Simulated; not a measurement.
All-electron atom: Ho V in [Xe] 4f8 6s1 (not the ground configuration). Calculated with a radial shooting solver on a logarithmic mesh with Libxc functionals: scalar-relativistic Kohn-Sham, LDA (Slater exchange, Perdew-Wang correlation), spin-polarised, spherical densities, finite nucleus; open shells are filled with parallel spins first (spin-orbit coupling, left out, can overturn this in heavy ions); Fermi nuclear charge, rms radius 5.2022 fm.

Normalised radial functions P(r) = r R(r), r in bohr:

r,5s down,6s up
0.003291,0.1212,0.0563
0.004424,0.1432,0.0665
0.005948,0.1630,0.0757
0.007997,0.1757,0.0816
0.01075,0.1736,0.0806
0.01446,0.1466,0.0680
0.01928,0.0869,0.0403
0.02592,-0.0129,-0.0061
0.03485,-0.1391,-0.0647
0.04686,-0.2500,-0.1161
0.063,-0.2733,-0.1267
0.0847,-0.1398,-0.0643
0.1139,0.1364,0.0642
0.1531,0.3800,0.1765
0.2058,0.3208,0.1459
0.2768,-0.1161,-0.0599
0.3721,-0.5534,-0.2566
0.5003,-0.4384,-0.1783
0.6726,0.2635,0.1675
0.9043,0.9423,0.4168
1.216,1.0552,0.2332
1.635,0.6773,-0.2925
2.198,0.2578,-0.7066
2.955,0.0538,-0.6744
3.972,0.0053,-0.3410
5.341,0.0002,-0.0859
7.181,0.0000,-0.0093

5s down: eigenvalue -103.77 eV, 4 radial nodes at r = 0.0251, 0.0995, 0.259, 0.611 bohr, <r> = 1.21 bohr, 90 % of the charge inside 1.72 bohr. 6s up: eigenvalue -36.883 eV, 5 radial nodes at r = 0.0251, 0.0993, 0.258, 0.590, 1.40 bohr, <r> = 2.64 bohr, 90 % of the charge inside 3.70 bohr.

Run time: the calculation behind this took 0.33 s (wall time) on one thread (processor not recorded).
